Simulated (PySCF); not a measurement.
Isomers of C3H7FSi.

All values: CAM-B3LYP/def2-SVPD (PySCF) at PBE0-D3(BJ)/def2-SVP geometries, gas phase, one conformer each. Core orbitals are frozen in the response; Δα² is half the sum of the squared differences of the principal polarisabilities.

(1) Rank by mean static polarisability, lowest first.
A. `[F:1][CH:2]1[CH2:3][SiH2:4][CH2:5]1` with F1–C2–C3–Si4 -147°, C2–C3–Si4–C5 19°, C3–Si4–C5–C2 -19°, F1–C2–C5–Si4 147°
B. `[CH2:1]=[CH:2][C@H:3]([F:4])[SiH3:5]` with C1–C2–C3–F4 -142°
C. `C[C@@H]1[SiH2][C@H]1F`
D. `[F:1][SiH2:2][CH:3]1[CH2:4][CH2:5]1` with F1–Si2–C3–C4 151°
E. `[CH2:1]=[CH:2][CH2:3][SiH2:4][F:5]` with C1–C2–C3–Si4 -97°, C2–C3–Si4–F5 -173°

(2) Rank by polarisability anisotropy Δα, highest first.
A. `[F:1][SiH:2]1[CH2:3][CH2:4][CH2:5]1` with F1–Si2–C3–C4 138°, Si2–C3–C4–C5 -24°, C3–C4–C5–Si2 24°, F1–Si2–C5–C4 -138°
B. `C[C@@H]1[SiH2][C@H]1F`
C. `C/C([SiH3])=C/F`
D. `[CH2:1]=[CH:2][C@H:3]([F:4])[SiH3:5]` with C1–C2–C3–F4 -142°
E. `[F:1][CH:2]1[CH2:3][SiH2:4][CH2:5]1` with F1–C2–C3–Si4 -147°, C2–C3–Si4–C5 19°, C3–Si4–C5–C2 -19°, F1–C2–C5–Si4 147°

(3) Rank by HOMO–LUMO gap, highest first.
A. `F[C@@H]1C[C@H]1[SiH3]`
B. `[F:1][CH:2]1[CH2:3][SiH2:4][CH2:5]1` with F1–C2–C3–Si4 -147°, C2–C3–Si4–C5 19°, C3–Si4–C5–C2 -19°, F1–C2–C5–Si4 147°
C. `F[C@H]1[Si@@H](C1)C`
D. `[F:1][C@H:2]1[CH2:3][CH2:4][SiH2:5]1` with F1–C2–C3–C4 152°, C2–C3–C4–Si5 -27°, C3–C4–Si5–C2 21°, F1–C2–Si5–C4 -140°
E. `C[C@@H]1[SiH2][C@@H]1F`
F. `C/C([SiH3])=C/F`

## Answers

(1) D (8.78 Å³), A (9.15 Å³), E (9.42 Å³), C (9.69 Å³), B (9.98 Å³).

(2) D (3.52 Å³), C (3.07 Å³), B (2.69 Å³), E (1.87 Å³), A (1.41 Å³).

(3) B (10.98 eV), A (10.85 eV), D (10.21 eV), F (9.53 eV), C (9.28 eV), E (9.07 eV).

All values together:

```json
{"SMILES": "C[Si@@H]1C[C@H]1F", "μ (D)": "2.80", "HOMO (eV)": "-8.14", "LUMO (eV)": "1.14", "α (Å³)": "9.45", "Δα (Å³)": "2.74", "ΔSCF removal energy (eV)": "9.01"}
{"SMILES": "C[C@@H]1[SiH2][C@@H]1F", "μ (D)": "1.88", "HOMO (eV)": "-8.11", "LUMO (eV)": "0.96", "α (Å³)": "9.62", "Δα (Å³)": "2.69", "ΔSCF removal energy (eV)": "8.96"}
{"SMILES": "FC1C[SiH2]C1", "μ (D)": "1.79", "HOMO (eV)": "-9.88", "LUMO (eV)": "1.09", "α (Å³)": "9.15", "Δα (Å³)": "1.87", "ΔSCF removal energy (eV)": "10.74"}
{"SMILES": "F[SiH]1CCC1", "μ (D)": "1.90", "HOMO (eV)": "-9.56", "LUMO (eV)": "1.30", "α (Å³)": "8.66", "Δα (Å³)": "1.41", "ΔSCF removal energy (eV)": "10.44"}
{"SMILES": "C[C@@H]1[SiH2][C@H]1F", "μ (D)": "2.01", "HOMO (eV)": "-8.22", "LUMO (eV)": "0.94", "α (Å³)": "9.69", "Δα (Å³)": "2.69", "ΔSCF removal energy (eV)": "9.07"}
{"SMILES": "C=C[C@H](F)[SiH3]", "μ (D)": "1.76", "HOMO (eV)": "-8.93", "LUMO (eV)": "0.59", "α (Å³)": "9.98", "Δα (Å³)": "3.52", "ΔSCF removal energy (eV)": "9.76"}
{"SMILES": "F[C@@H]1C[C@@H]1[SiH3]", "μ (D)": "2.05", "HOMO (eV)": "-9.74", "LUMO (eV)": "1.22", "α (Å³)": "9.24", "Δα (Å³)": "1.88", "ΔSCF removal energy (eV)": "10.61"}
{"SMILES": "F[C@@H]1C[C@H]1[SiH3]", "μ (D)": "1.31", "HOMO (eV)": "-9.64", "LUMO (eV)": "1.22", "α (Å³)": "9.29", "Δα (Å³)": "2.08", "ΔSCF removal energy (eV)": "10.51"}
{"SMILES": "C/C([SiH3])=C/F", "μ (D)": "1.84", "HOMO (eV)": "-8.72", "LUMO (eV)": "0.82", "α (Å³)": "9.79", "Δα (Å³)": "3.07", "ΔSCF removal energy (eV)": "9.57"}
{"SMILES": "F[C@H]1CC[SiH2]1", "μ (D)": "2.05", "HOMO (eV)": "-9.30", "LUMO (eV)": "0.91", "α (Å³)": "9.21", "Δα (Å³)": "1.78", "ΔSCF removal energy (eV)": "10.19"}
{"SMILES": "C=CC[SiH2]F", "μ (D)": "1.63", "HOMO (eV)": "-8.78", "LUMO (eV)": "0.75", "α (Å³)": "9.42", "Δα (Å³)": "3.09", "ΔSCF removal energy (eV)": "9.65"}
{"SMILES": "F[SiH2]C1CC1", "μ (D)": "2.17", "HOMO (eV)": "-9.95", "LUMO (eV)": "1.10", "α (Å³)": "8.78", "Δα (Å³)": "1.82", "ΔSCF removal energy (eV)": "10.80"}
```

Conformers: `[F:1][CH:2]1[CH2:3][SiH2:4][CH2:5]1` with F1–C2–C3–Si4 -147°, C2–C3–Si4–C5 19°, C3–Si4–C5–C2 -19°, F1–C2–C5–Si4 147°; `[F:1][SiH:2]1[CH2:3][CH2:4][CH2:5]1` with F1–Si2–C3–C4 138°, Si2–C3–C4–C5 -24°, C3–C4–C5–Si2 24°, F1–Si2–C5–C4 -138°; `[CH2:1]=[CH:2][C@H:3]([F:4])[SiH3:5]` with C1–C2–C3–F4 -142°; `[F:1][C@H:2]1[CH2:3][CH2:4][SiH2:5]1` with F1–C2–C3–C4 152°, C2–C3–C4–Si5 -27°, C3–C4–Si5–C2 21°, F1–C2–Si5–C4 -140°; `[CH2:1]=[CH:2][CH2:3][SiH2:4][F:5]` with C1–C2–C3–Si4 -97°, C2–C3–Si4–F5 -173°; `[F:1][SiH2:2][CH:3]1[CH2:4][CH2:5]1` with F1–Si2–C3–C4 151°.

By how much does the ΔSCF value exceed −ε(HOMO) over the species that have both?

By 0.83 to 0.89 eV, 0.86 eV on average, over 12 species.

Cost: 12 timed runs behind this (TDDFT CAM-B3LYP/def2-SVPD; inputs of 12 atoms) needed 32 s to 2 min of wall time each (median 53 s), on one thread (processor not recorded).
